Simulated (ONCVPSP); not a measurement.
## francium: ONCV pseudisation with LDA (Perdew-Wang 92), scalar-relativistic reference atom.

```
Element                 : Fr
Generator               : ONCVPSP 4.0.1
Type                    : optimised norm-conserving Vanderbilt (ONCV)
Functional              : LDA (Perdew-Wang 92)
Relativity              : scalar-relativistic
Frozen core             : [Xe] 4f14 5d10
Valence charge          : 9
Reference configuration : 6s2 6p6 7s0.5 (charge +0.5)
Partial waves           : 6s+7s: rc 3.00 bohr, ncon 4, nbas 7, qcut 4.1 1/bohr, 2 projectors; 6p: rc 2.80 bohr, ncon 3, nbas 8, qcut 5 1/bohr, 3 projectors, debl 4 Ha; d scattering state at 0.1 Ha: rc 2.50 bohr, ncon 4, nbas 8, qcut 4.4 1/bohr, 2 projectors, debl 2.5 Ha
Local potential         : polynomial inside 2.00 bohr (lpopt 3, dvloc0 4 Ha)
Core correction         : Teter function fitted to the true core (icmod 2), fcfact 0.45
```

In the d channel the program set the typed energies aside and used 0.050, 2.550 Ha.

All-electron outer shells of the reference configuration (LDA (PZ), scalar-relativistic, ld1.x):

```tsv
shell	level (eV)	outermost node (bohr)	outermost maximum (bohr)
6s	-31.22	0.88	1.58
6p	-14.84	1.01	1.93
7s	-4.19	2.11	4.30
```

(1) Estimate the cutoffs (Ha) at which the residual kinetic energy of the hardest occupied pseudo-wave falls to 1 and 0.1 mHa per electron.

(2) What does a ghost test show?

(3) Which valence shell sets the plane-wave cutoff?

(4) Tests: 6s2 6p6 7s1; 6s2 6p6 7s0; 6s2 6p6 7s0 7p1; 6s1 6p6 7s1. Which has the largest error in its energy relative to the reference configuration, and how large is it?

## Answers

(1) 6.8 Ha and 8.8 Ha. The cutoffs count occupied waves only; projector 3 of the p channel, the hardest unoccupied one, needs 20 Ha at the loose tolerance.

(2) No bound ghost flagged; no localised positive-energy state flagged.

(3) 6p: 7 Ha for 1 mHa per electron, against 5 Ha for 6s.

(4) 6s1 6p6 7s1, with -211 meV (all-electron minus pseudo) on +31.96 eV.

Timing: the ONCVPSP run behind this took 4.8 s of wall time on one thread (processor not recorded).
